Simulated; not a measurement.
PBE against PBE0 for C2H5Cl2Si (SMILES [CH2][Si](C)(Cl)Cl), multiplicity 2. Each level is taken at its own relaxed geometries (where no basis is named, def2-TZVP; DFT functionals carry a dispersion term only where D3 is named).

The structure compared is the lowest at PBE0 among those that both levels reach and that pass the checks made (modes over 15 cm⁻¹, clear bonding, no singlet with degenerate open orbitals and, where defined, T1 under 0.022 for singlets or 0.03 for open shells and <S²> within 0.1 of the pure value). Its geometry at PBE0:

```xyz
10

C     -0.8653    -1.1194    -1.0065
Si     0.3518     0.1345    -0.4735
C      0.1807     0.6290     1.3003
Cl     0.1516     1.8010    -1.6662
Cl     2.2470    -0.6039    -0.7938
H     -0.8856    -1.5111    -2.0181
H     -1.6168    -1.5217    -0.3344
H      0.3170    -0.2388     1.9500
H     -0.8103     1.0524     1.4811
H      0.9302     1.3782     1.5610
```
Charge 0, spin multiplicity 2.

| quantity | PBE | PBE0 | PBE − PBE0 |
|---|---|---|---|
| mean Cl–Si bond (Å) | 2.077 | 2.059 | +0.018 |
| mean C–H bond (Å) | 1.097 | 1.089 | +0.007 |
| mean C–Si bond (Å) | 1.848 | 1.838 | +0.010 |
| highest mode (cm⁻¹) | 3165 | 3249 | -84 |
| harmonic zero-point energy (kcal/mol) | 38.89 | 40.00 | -1.11 |

The ab initio and DFT runs are unrestricted. Only some starts were tried; other isomers or loose complexes may lie lower. Modes are matched by rank, not by symmetry. 

PBE0 is itself an approximate functional, so these are differences between two approximations. Differences are taken before rounding.
Like structures have the same bonds, angles within 12° and torsions within 30°; open shells and d-metal species must also agree within 0.045 Å and 12 % in the top mode, and such a diatomic may not be both longer by over 0.015 Å and stiffer by over 3 % at one level, to screen out the grossest mismatches of electronic state.
Bonds are judged by distance (1.2 times the sum of covalent radii, 1.32 for bridging hydrogen, 1.5 where pieces are held stiffly; atoms across a flat four-ring of two O, N, S or halogen bridges, and doubly bridged s-block atoms, are not joined).
